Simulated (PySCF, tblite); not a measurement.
Isomers of C6H9FN (doublet state), one GFN2-xTB conformer each. Single-point energies are computed at B3LYP/pcH-1 (PySCF, gas phase, no added dispersion term), electronic only. GFN2-xTB treats the open shell by occupation alone, and not every SCF solution was tested for stability.

Question: Rank them by B3LYP/pcH-1 energy, lowest first (kJ/mol).
A. `[CH2:1]=[C:2]1[CH2:3][C:4]([NH2:5])[C@:6]1([CH3:7])[F:8]` (doublet state) with C3–C4–N5–H 0° and -136°
B. `[CH3:1][C@@H:2]1[CH2:3][CH:4]=[C:5]([F:6])[C@@H:7]1[NH:8]` (doublet state) with C5–C7–N8–H 24°, C1–C2–C3–C4 -95°, C2–C3–C4–C5 -15°, C4–C5–C7–N8 143°, C1–C2–C7–C5 97°

Answer: B (0.0), A (16.5).

As drawn, the higher has a four-membered ring, which the lower lacks. Neighbours under 21 kJ/mol apart (C[C@@H]1CC=C(F)[C@@H]1[NH] and C=C1C[C](N)[C@]1(C)F) can change places with a better method, another conformer or zero-point energy. GFN2-xTB itself gives, in the same order: 0.0, 14.9. Both levels put the same isomer lowest.

Question: What happens when harmonic zero-point energies from GFN2-xTB frequencies are added?

Answer: 
| SMILES | ZPE (kJ/mol) | electronic (kJ/mol) | with ZPE (kJ/mol) |
| --- | --- | --- | --- |
| C[C@@H]1CC=C(F)[C@@H]1[NH] | 356.8 | 0.0 | 0.0 |
| C=C1C[C](N)[C@]1(C)F | 352.8 | 16.5 | 12.6 |

The zero-point energies span 4.0 kJ/mol. The order is unchanged.

Wall time of the runs with 17 atoms in the input: PySCF (2 runs), 71 s to 3.1 min each. They ran on one thread of Arm Neoverse V2 or Intel Xeon at 2.5 GHz. Each time covers all that its run computed. The hosts were shared with other jobs.
